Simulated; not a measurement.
Exchange energies: the exact (Fock) value of the Kohn-Sham orbitals and density-functional approximations, as 100 (|E| - |E exact|)/|E exact|, negative where the magnitude is too small. Species: Os40+ [Kr]; Li+ [He]; Be3+ 1s1; In+ [Kr] 4d10 5s2; Ge3+ [Ar] 3d10 4s1. Calculated with a radial shooting solver on a logarithmic mesh with Libxc functionals: non-relativistic Kohn-Sham, exchange-only PBE, spin-polarised, spherical densities, point nucleus. Every spin shell is full or empty, so the densities are truly spherical. Functionals are evaluated on that one density, not self-consistently.

functional          Os40+       Li+      Be3+       In+      Ge3+
exact (hartree)  -246.891  -1.63658  -1.24351  -153.496  -76.5739
LDA                 -4.81    -13.88    -14.18     -4.87     -5.71
PBEsol              -2.23     -5.74     -6.25     -2.26     -2.50
revPBE              -0.26     +0.15     -0.51     -0.26     -0.06
RPBE                -0.21     +0.41     -0.29     -0.21     +0.02
PW91                -0.01     -1.01     -1.68     +0.02     +0.16
PW86                -0.23     +0.55     -0.23     -0.15     +0.25
OPTX                +1.37     -0.05     -0.52     +1.23     +0.94
WC                  -0.85     -3.38     -3.94     -0.84     -0.89
AM05                -4.44    -10.64    -10.96     -4.53     -5.18
SOGGA               -2.24     -5.96     -6.47     -2.27     -2.52
G96                 +0.42     +0.19     -0.33     +0.37     +0.46
APBE                +0.30     +0.29     -0.44     +0.34     +0.60
revTPSS             -0.95     +0.33     +0.05     -0.89     -0.63
SCAN                +0.13     +0.40     +0.06     +0.19     +0.33
r2SCAN              -0.16     +0.40     +0.06     -0.08     +0.08

Time and hardware: 5 timed runs behind this took 0.06 to 0.23 s of wall time each (median 0.17 s), on one thread (processor not recorded).
